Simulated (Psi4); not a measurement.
HF₅OW, triplet, at a GFN2-xTB geometry (such geometries of metal compounds can be far from the true shape) (W(VI) is d0, so the ground state should be a closed-shell singlet, and this triplet is an excited state) (W–O–H is linear in this geometry, where a bent hydroxide is expected, which affects the dipole moment) (core potentials on W).

Psi4 was given this input:
```
memory 2 GB

molecule {
0 3
W     0.00250320   -0.00514199    0.00119349
F    -0.77256193    1.58697031   -0.36834621
F     1.45787778    0.98427826    1.00354396
F     0.78110345   -0.01179125   -1.86843523
F    -0.81250390    0.07629300    1.85346395
F    -1.48927824   -0.91977652   -1.01851524
O     0.76864940   -1.57893332    0.36648077
H     1.18383349   -2.43179028    0.56443446
}

set {
  basis def2-svp
  reference uks
}

energy('cam-b3lyp')
print_variables()
```

Question: Predict the nuclear repulsion energy from CAM-B3LYP/def2-SVP in Psi4.

Answer: 427.3514 Eh

Question: What total energy does CAM-B3LYP/def2-SVP give?

Answer: -641.5605 Eh

Question: What number of basis functions does CAM-B3LYP/def2-SVP give?

Answer: 121

Question: What dipole moment does CAM-B3LYP/def2-SVP give?

Answer: 3.91 D

Question: Predict the <S^2> from CAM-B3LYP/def2-SVP.

Answer: 2.009

These values belong to the state on which the SCF converged, which isn't shown to be the lowest.

Question: Roughly what does it cost on one core?

Answer: about 70 core-seconds (a rough figure).
